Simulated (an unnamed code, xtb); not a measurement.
PBE-D3(BJ) against CCSD(T) for [SbHF]+, multiplicity 1. Each level is taken at its own relaxed geometries (xtb for GFN1-xTB, GFN2-xTB; the unnamed code for the rest; where no basis is named, def2-TZVP with def2 ECPs; correlated levels with the program's default frozen cores; DFT functionals carry a dispersion term only where D3 is named).

The structure compared is the lowest at CCSD(T) among those that both levels reach and that pass the checks made (modes over 15 cm⁻¹, clear bonding, no singlet with degenerate open orbitals and, where defined, T1 under 0.022 for singlets or 0.03 for open shells and <S²> within 0.1 of the pure value). Its geometry at PBE-D3(BJ):

```xyz
3

Sb     0.0659     0.0000    -0.8286
H      1.2783     0.0000     0.4153
F     -1.3442     0.0000     0.4134
```
Charge +1, spin multiplicity 1.

```tsv
quantity	GFN1-xTB	GFN2-xTB	HF	PBE-D3(BJ)	MP2	CCSD(T)
mean F–Sb bond (Å)	1.871	1.932	1.822	1.879	1.849	…
mean Sb–H bond (Å)	1.691	1.712	1.695	1.737	1.697	…
highest mode (cm⁻¹)	1917	1604	2128	1893	2072	…
harmonic zero-point energy (kcal/mol)	4.42	3.75	5.26	4.61	5.04	…
```

Q: Estimate the withheld CCSD(T) values from the levels shown.

A: 
- mean F–Sb bond (Å), CCSD(T): 1.849
- mean Sb–H bond (Å), CCSD(T): 1.708
- highest mode (cm⁻¹), CCSD(T): 1998
- harmonic zero-point energy (kcal/mol), CCSD(T): 4.91

PBE-D3(BJ) − CCSD(T): mean F–Sb bond (Å) +0.030; mean Sb–H bond (Å) +0.029; highest mode (cm⁻¹) -106; harmonic zero-point energy (kcal/mol) -0.30.

The ab initio and DFT runs are restricted. Only some starts were tried; other isomers or loose complexes may lie lower. Modes are matched by rank, not by symmetry. 

CCSD(T) is a level with limits of its own, so these are differences from it and not errors. Differences are taken before rounding.
CCSD(T): Frozen orbitals beyond the core potentials: 5.
Bonds are judged by distance (1.2 times the sum of covalent radii, 1.32 for bridging hydrogen, 1.5 where pieces are held stiffly; atoms across a flat four-ring of two O, N, S or halogen bridges, and doubly bridged s-block atoms, are not joined).
